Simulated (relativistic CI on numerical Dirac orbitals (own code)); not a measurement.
Electric-dipole lines of Fm21+

These numbers are calculated, not measured: Dirac-Coulomb-Breit CI, KLI orbitals optimised for each configuration, QED by a radiative potential, unscaled Slater integrals (own radial code, finite nucleus).

Configurations in the expansion (outside the closed core [Kr] 4d10 4f14 5s2): 5p6.5d10.6s, 5p6.5d10.5f, 5p6.5d10.6p, 5p6.5d10.6d, 5p6.5d9.6s.5f, 5p6.5d10.6f, 5p6.5d9.6s2, 5p6.5d10.6g, 5p6.5d10.5g, 5p6.5d9.6s.5g, 5p6.5d10.7s, 5p5.5d10.6s.5f, 5p6.5d9.6s.6p, 5p6.5d10.7p, 5p6.5d10.7d, 5p6.5d9.6s.6d, 5p6.5d10.8s, 5p5.5d10.6s.5g, 5p6.5d10.8p. Double excitations out of closed p, d and f shells are left out; levels of such configurations are missing from the list, as are those of other unlisted configurations, and high levels can miss mixing partners.

| λ vac (nm) | Lower | Upper | A (s⁻¹) | log gf | S velocity/length |
| --- | --- | --- | --- | --- | --- |
| 4.3688 | 5p6.5d10.5f 2F°_5/2 [2] | 5p5.5d10.6s.5f 2G_7/2 [145] | 5.59e+11 | 0.11 | 0.83 |
| 4.3751 | 5p6.5d10.5f 2F°_7/2 [3] | 5p5.5d10.6s.5f 2G_9/2 [151] | 5.34e+11 | 0.19 | 0.81 |
| 5.2138 | 5p6.5d9.6s.5f 2H°_11/2 [43] | 5p5.5d10.6s.5f 2G_9/2 [181] | 1.83e+12 | 0.87 | 0.96 |
| 5.9276 | 5p6.5d10.6s 2S_1/2 [1] | 5p6.5d10.7p 2P°_3/2 [71] | 1.30e+12 | 0.44 | 0.56 |
| 6.1556 | 5p6.5d10.6s 2S_1/2 [1] | 5p6.5d9.6s.6p 2P°_1/2 [67] | 1.69e+12 | 0.28 | 0.76 |
| 6.1690 | 5p6.5d10.6s 2S_1/2 [1] | 5p6.5d9.6s.6p 2P°_3/2 [65] | 6.22e+11 | 0.15 | 0.79 |
| 6.2994 | 5p6.5d10.6s 2S_1/2 [1] | 5p6.5d9.6s.5f 2P°_1/2 [62] | 5.48e+12 | 0.81 | 0.55 |
| 6.4011 | 5p6.5d10.6s 2S_1/2 [1] | 5p6.5d9.6s.5f 2P°_3/2 [61] | 7.40e+12 | 1.26 | 0.61 |
| 6.5544 | 5p6.5d10.6s 2S_1/2 [1] | 5p6.5d10.7p 2P°_1/2 [59] | 2.20e+12 | 0.45 | 0.69 |
| 7.8040 | 5p6.5d9.6s.5f 2P°_1/2 [11] | 5p5.5d10.6s.5f 2D_3/2 [154] | 8.01e+11 | 0.47 | 0.74 |
| 7.8323 | 5p6.5d9.6s.5f 4P°_3/2 [10] | 5p5.5d10.6s.5f 4D_3/2 [148] | 8.73e+11 | 0.51 | 0.75 |
| 7.9637 | 5p6.5d9.6s.5f 4D°_5/2 [12] | 5p5.5d10.6s.5f 4F_5/2 [149] | 5.46e+11 | 0.49 | 0.76 |
| 8.0902 | 5p6.5d9.6s.5f 4G°_9/2 [19] | 5p5.5d10.6s.5f 4F_7/2 [150] | 5.06e+11 | 0.60 | 0.87 |
| 8.0917 | 5p6.5d9.6s.5f 4H°_11/2 [13] | 5p5.5d10.6s.5f 4G_9/2 [144] | 5.68e+11 | 0.75 | 0.91 |
| 8.1021 | 5p6.5d9.6s.5f 2H°_9/2 [14] | 5p5.5d10.6s.5f 2G_7/2 [145] | 6.27e+11 | 0.69 | 0.91 |
| 8.1042 | 5p6.5d9.6s.5f 4H°_13/2 [16] | 5p5.5d10.6s.5f 4G_11/2 [146] | 5.39e+11 | 0.80 | 0.93 |
| 8.1261 | 5p6.5d9.6s.5f 2H°_11/2 [22] | 5p5.5d10.6s.5f 2G_9/2 [151] | 5.38e+11 | 0.73 | 0.93 |
| 8.1453 | 5p6.5d9.6s.5f 4G°_11/2 [25] | 5p5.5d10.6s.5f 4F_9/2 [156] | 4.69e+11 | 0.67 | 0.88 |
| 8.5542 | 5p6.5d9.6s.5f 4H°_7/2 [35] | 5p6.5d9.6s.5g 4I_9/2 [160] | 8.44e+11 | 0.97 | 0.96 |
| 8.5794 | 5p6.5d9.6s.5f 2H°_9/2 [14] | 5p6.5d9.6s.5g 2I_11/2 [132] | 7.93e+11 | 1.02 | 0.98 |
| 8.5827 | 5p6.5d9.6s.5f 4G°_9/2 [19] | 5p6.5d9.6s.5g 4H_11/2 [138] | 4.63e+11 | 0.79 | 0.95 |
| 8.5868 | 5p6.5d9.6s.5f 2H°_9/2 [36] | 5p6.5d9.6s.5g 4I_11/2 [162] | 6.43e+11 | 0.93 | 0.96 |
| 8.5952 | 5p6.5d9.6s.5f 2G°_7/2 [20] | 5p6.5d9.6s.5g 2H_9/2 [140] | 4.99e+11 | 0.74 | 0.96 |
| 8.6059 | 5p6.5d9.6s.5f 4H°_11/2 [13] | 5p6.5d9.6s.5g 4I_13/2 [131] | 6.87e+11 | 1.03 | 0.98 |
| 8.6715 | 5p6.5d10.5f 2F°_5/2 [2] | 5p6.5d10.5g 2G_7/2 [33] | 8.36e+11 | 0.88 | 0.91 |
| 8.7386 | 5p6.5d9.6s.5f 2H°_11/2 [22] | 5p6.5d9.6s.5g 2I_13/2 [135] | 6.78e+11 | 1.04 | 0.98 |
| 8.7466 | 5p6.5d9.6s.5f 2G°_9/2 [49] | 5p6.5d9.6s.5g 2H_11/2 [170] | 7.66e+11 | 1.02 | 0.91 |
| 8.7474 | 5p6.5d9.6s.5f 4H°_13/2 [16] | 5p6.5d9.6s.5g 4I_15/2 [128] | 8.23e+11 | 1.18 | 0.98 |
| 8.7553 | 5p6.5d9.6s.5f 2H°_9/2 [45] | 5p6.5d9.6s.5g 2I_11/2 [166] | 6.18e+11 | 0.93 | 0.96 |
| 8.7793 | 5p6.5d9.6s.5f 2H°_11/2 [43] | 5p6.5d9.6s.5g 2I_13/2 [163] | 8.32e+11 | 1.13 | 0.96 |
| 8.7988 | 5p6.5d9.6s.5f 4G°_11/2 [25] | 5p6.5d9.6s.5g 4H_13/2 [137] | 7.36e+11 | 1.08 | 0.94 |
| 8.7993 | 5p6.5d9.6s.5f 2G°_9/2 [29] | 5p6.5d9.6s.5g 2H_11/2 [141] | 6.44e+11 | 0.95 | 0.95 |
| 8.8758 | 5p6.5d10.5f 2F°_7/2 [3] | 5p6.5d10.5g 2G_9/2 [34] | 8.24e+11 | 0.99 | 0.91 |
| 11.389 | 5p6.5d10.5f 2F°_7/2 [3] | 5p6.5d10.6d 2D_5/2 [7] | 1.30e+11 | 0.18 | 0.86 |
| 14.241 | 5p6.5d10.6p 2P°_1/2 [4] | 5p6.5d10.6d 2D_3/2 [6] | 2.54e+11 | 0.49 | 0.95 |
| 16.982 | 5p6.5d9.6s2 2D_5/2 [8] | 5p6.5d9.6s.6p 2D°_5/2 [70] | 2.11e+11 | 0.74 | 0.86 |
| 17.252 | 5p6.5d9.6s2 2D_3/2 [27] | 5p6.5d9.6s.6p 2F°_5/2 [77] | 2.03e+11 | 0.73 | 0.87 |
| 17.323 | 5p6.5d9.6s2 2D_5/2 [8] | 5p6.5d9.6s.6p 2F°_7/2 [69] | 2.04e+11 | 0.87 | 0.86 |
| 17.365 | 5p6.5d9.6s2 2D_5/2 [8] | 5p6.5d9.6s.6p 2P°_3/2 [68] | 1.96e+11 | 0.55 | 0.86 |
| 18.127 | 5p6.5d10.6s 2S_1/2 [1] | 5p6.5d10.6p 2P°_3/2 [5] | 8.49e+10 | 0.22 | 0.60 |
| 18.336 | 5p6.5d10.6d 2D_3/2 [6] | 5p6.5d10.6f 2F°_5/2 [58] | 2.03e+11 | 0.79 | 0.95 |
| 19.653 | 5p6.5d10.6d 2D_5/2 [7] | 5p6.5d10.6f 2F°_7/2 [60] | 1.87e+11 | 0.94 | 0.95 |
| 20.592 | 5p6.5d10.6f 2F°_5/2 [58] | 5p6.5d10.6g 2G_7/2 [81] | 1.86e+11 | 0.98 | 0.99 |
| 21.024 | 5p6.5d10.6f 2F°_7/2 [60] | 5p6.5d10.6g 2G_9/2 [82] | 1.89e+11 | 1.10 | 0.99 |
| 21.337 | 5p6.5d10.6p 2P°_3/2 [5] | 5p6.5d10.6d 2D_5/2 [7] | 1.14e+11 | 0.67 | 0.94 |

Terms are leading LS components. Brackets give the number of a level in order of energy, since labels repeat. The list gives strong lines, with weight on those to low levels, among the lowest 199 of 207 levels, so that lines to higher ones, which can be the strongest, are missing. Levels whose partners in the same complex of configurations lie outside the list can be far off, and so can their lines. Rates are taken at the computed energies, electric ones in the length gauge. A velocity-to-length ratio far from 1 marks an uncertain rate.

At this charge transitions that keep the count of f electrons are usually good to a few per cent. Levels that differ in their count of f electrons can be misplaced by several ten thousand cm⁻¹, since the correlation energy of f electrons is missing or only estimated; rates across such gaps can be off by orders of magnitude.

LS names give the leading component of a level, which can be under half, so a name can repeat, a term be missing and a line seem to break the LS rules.

The calculation behind this took 1.8 s of wall time on one thread of Arm Neoverse V2. The host was shared with other jobs.
